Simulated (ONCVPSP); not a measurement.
## Transferability test, ONCV potential for Cf (Z = 98)

```
Element                 : californium (Cf)
Generator               : ONCVPSP 4.0.1
Type                    : optimised norm-conserving Vanderbilt (ONCV)
Functional              : PBE
Relativity              : scalar-relativistic
Frozen core             : [Xe] 4f14 5d10 5f9
Valence charge          : 11
Reference configuration : 6s2 6p6 6d1 7s2
Partial waves           : 6s+7s: rc 2.30 bohr, ncon 3, nbas 7, qcut 5.7 1/bohr, 2 projectors; 6p: rc 2.70 bohr, ncon 3, nbas 6, qcut 4.7 1/bohr, 1 projector; 6d: rc 4.00 bohr, ncon 4, nbas 8, qcut 4.3 1/bohr, 2 projectors, debl 1.2 Ha
Local potential         : polynomial inside 2.20 bohr (lpopt 5, dvloc0 0 Ha)
Core correction         : Teter function, fcfact 3.5, rcfact 1.2
```

Energies are relative to the spin-unpolarised reference configuration 6s2 6p6 6d1 7s2; without spin polarisation the order of configurations can differ from experiment. Not all tests gave a result: 1 of 4 tests not solved or not reliable.

```tsv
valence configuration	charge	ΔE all-electron (eV)	error AE − PS (meV)
6s2 6p6 6d1 7s1	+1	7.367	+1.1
6s2 6p6 6d1 7s0	+2	20.576	+22
6s2 6p5 6d1 7s2	+1	31.867	-373
```

The ONCVPSP run behind this took 9 s of wall time on one thread (processor not recorded).
